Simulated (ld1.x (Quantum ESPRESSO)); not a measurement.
**Configuration tests for zirconium (PAW)**

- Element: zirconium (Zr)
- Generator: ld1.x (Quantum ESPRESSO) 7.5
- Type: PAW
- Functional: PBEsol
- Relativity: fully relativistic
- Frozen core: [Ar] 3d10
- Valence charge: 12
- Reference configuration: 4s2 4p6 4d2 5s2 5p0
- Partial waves: 4s (bound): rcut 1.60, rcutus 1.90 bohr; 5s (bound): rcut 1.60, rcutus 1.90 bohr; 4p (bound): rcut 1.80, rcutus 1.90 bohr; 5p (bound, empty): rcut 1.80, rcutus 1.90 bohr; 4d (bound): rcut 1.95, rcutus 2.20 bohr; 4d channel at 0.05 Ry: rcut 1.95, rcutus 2.20 bohr
- Local potential: all-electron potential smoothed inside 1.55 bohr (lloc = -1)
- Core correction: Bessel-smoothed model core inside 1.75 bohr
- Augmentation charge: PSQ, inside the norm-conserving radii

Open shells are filled in proportion to 2j + 1 (rel_dist='average').

Energies are relative to the spin-unpolarised reference configuration 4s2 4p6 4d2 5s2 5p0; without spin polarisation the order of configurations can differ from experiment. Not all tests gave a result: test run stopped at test 4 of 7 (negative rho).

| valence configuration | charge | ΔE all-electron (eV) | error AE − PS (meV) |
| --- | --- | --- | --- |
| 4s2 4p6 4d2 5s1 5p0 | +1 | 7.171 | +2.3 |
| 4s2 4p6 4d2 5s0 5p0 | +2 | 20.080 | +7.3 |
| 4s2 4p6 4d1 5s0 5p0 | +3 | 42.662 | -0.1 |

Levels in the configuration 4s2 4p6 4d2 5s0 5p0:

```json
{"level": "4s j=1/2", "all-electron (eV)": "-68.901", "pseudo (eV)": "-68.904"}
{"level": "4p j=1/2", "all-electron (eV)": "-48.083", "pseudo (eV)": "-48.084"}
{"level": "4p j=3/2", "all-electron (eV)": "-46.294", "pseudo (eV)": "-46.296"}
{"level": "4d j=3/2", "all-electron (eV)": "-17.358", "pseudo (eV)": "-17.362"}
{"level": "4d j=5/2", "all-electron (eV)": "-17.202", "pseudo (eV)": "-17.206"}
```

ld1.x printed “convergence not achieved” for 3 of the counted tests; their residual had stalled under 1e-8, short of the target of 1e-14.

The ghost test of this file was not conclusive.

Timing: the calculation behind this took 6.7 s on one thread (processor not recorded).
